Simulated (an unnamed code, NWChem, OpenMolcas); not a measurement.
**Correcting a cheap level on molecular compounds of Si**

The atomisation enthalpy at 298 K in kJ/mol of 8 molecular compounds of Si: x at HF/3-21G, y from tabulated heats of molecules and atoms (CRC Handbook of Chemistry and Physics, NIST-JANAF tables). Shapes, held fixed at every level: PBE0-D4/def2-TZVP. Computed values hold a harmonic thermal term (PBE0-D4/def2-TZVP) and the atoms' spin-orbit lowering. Programs: unnamed code, NWChem 7.3.0, OpenMolcas 26.06. A level may come from different programs for different species; with the same settings they agree closely.

```
                          molecule  x (kJ/mol)  y (kJ/mol)
     SiCl4 (silicon tetrachloride)         696        1598
           SiH2Br2 (dibromosilane)         717           ?
    SiH2Cl2 (dichlorosilane (DCS))         806        1449
          SiH2F2 (SMILES F[SiH2]F)        1122        1836
      SiF4 (silicon tetrafluoride)        1409        2382
             SiH3(SiH3) (disilane)        1414        2128
Si(CH3)Cl3 (methyltrichlorosilane)        1696        2714
 Si(CH3)F3 (methyltrifluorosilane)        2228        3292
```

Q: Fit y = c + s·x to the known rows and predict y for SiH2Br2.

A: 
1. Means of the 7 rows: x = 1338.71, y = 2199.9.
2. Σ(Δx)² = 1672921, Σ(Δx·Δy) = 2027983, so the slope is 2027983/1672921 = 1.2122.
3. Intercept: 2199.9 − (1.2122) × 1338.71 = 577.1. The largest residual of the fit is 177.
4. SiH2Br2: 577.1 + 1.2122 × 717 = 1446 kJ/mol.

The tabulated heats give 1300 kJ/mol, so the prediction is off by +146 kJ/mol, within the largest residual. Uncorrected, HF/3-21G misses SiH2Br2 by -583 kJ/mol, and the other rows by 861 on average. With references in doubt, neither the misses nor the line can be laid on the level alone. Hartree–Fock lacks correlation, which doesn't scale simply with the atomisation energy. Left out in turn, the other rows are missed by 144 kJ/mol on average. The heats of SiH2Cl2 (dichlorosilane (DCS)) come from older tables and can be uncertain by 10 kJ/mol or more. The tabulated values of SiH2Br2, SiH2F2, SiH3(SiH3), Si(CH3)Cl3, Si(CH3)F3 are in doubt (older tables, estimates, or at odds with other calculations) and kept here. Relativity is left out for Br.

Timing: PBE0-D4/def2-TZVP vibrational analysis in the unnamed code (8 runs, 5 to 8 atoms), 4.1 to 97 s each on 2 to 4 threads. Some hosts were shared with other jobs. The unnamed code was a development build.
